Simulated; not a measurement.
Compare A (`BOC(C)=O`) with its isomer B (`CBOC=O`).

Gas-phase electronic energies from the program, PBE0-D4/def2-TZVP geometries. CCSD(T)/CBS is the MP2 limit (def2-TZVPP, def2-QZVPP) plus CCSD(T) − MP2 in def2-TZVPP, frozen cores. DFT in def2-TZVPP. Each species was taken in one conformer, which may not be the lowest.

Problem. Which isomer does CCSD(T)/CBS put lower? Give the gap. (Best estimate.)

Solution. The program gave: B, by 22.6 kJ/mol.

Problem. Give E(B) − E(A) in kJ/mol with CCSD(T)/def2-TZVPP, HF/def2-TZVPP, MP2/def2-TZVPP, CCSD/def2-TZVPP, LDA (SPW92), BLYP-D4, CCSD(T)/def2-SVP. (Estimate.)

Solution. The calculation gave: CCSD(T)/def2-TZVPP -22.5, HF/def2-TZVPP -17.9, MP2/def2-TZVPP -23.3, CCSD/def2-TZVPP -22.5, LDA (SPW92) -25.1, BLYP-D4 -23.7, CCSD(T)/def2-SVP -20.0. None reverses the order clearly.

Problem. Does the order hold for the free energy at 298.15 K (harmonic terms from PBE0-D4)? (Estimate.)

Solution. The calculation gave: Yes: G(B) − G(A) = -23.3 kJ/mol, for one conformer each.

Largest T1 diagnostic: 0.015.

In def2-TZVPP, CCSD(T) changes the Hartree–Fock value by −4.7 kJ/mol (the triples alone add −0.0 kJ/mol) and MP2 changes it by −5.5 kJ/mol. Leaving LDA and LC-ωPBE aside and taking each functional with its dispersion term where it has one, the values, not all of them listed here, spread over 7.0 kJ/mol, from B97M-V to ωB97X-V.

Wall times of runs on species here (10 atoms): BLYP-D4/def2-TZVPP single point (2 runs), 1.5 to 1.8 s each; CCSD(T)/def2-SVP single point (2 runs), 4 to 4.2 s each; MP2/def2-QZVPP single point (2 runs), 15 to 20 s each; PBE0-D4/def2-TZVP vibrational analysis (2 runs), 94 s to 1.9 min each. They ran on 2 to 4 threads of Arm Neoverse V1 or Intel Xeon Platinum 8488C. The hosts were shared, and the program was a development build.
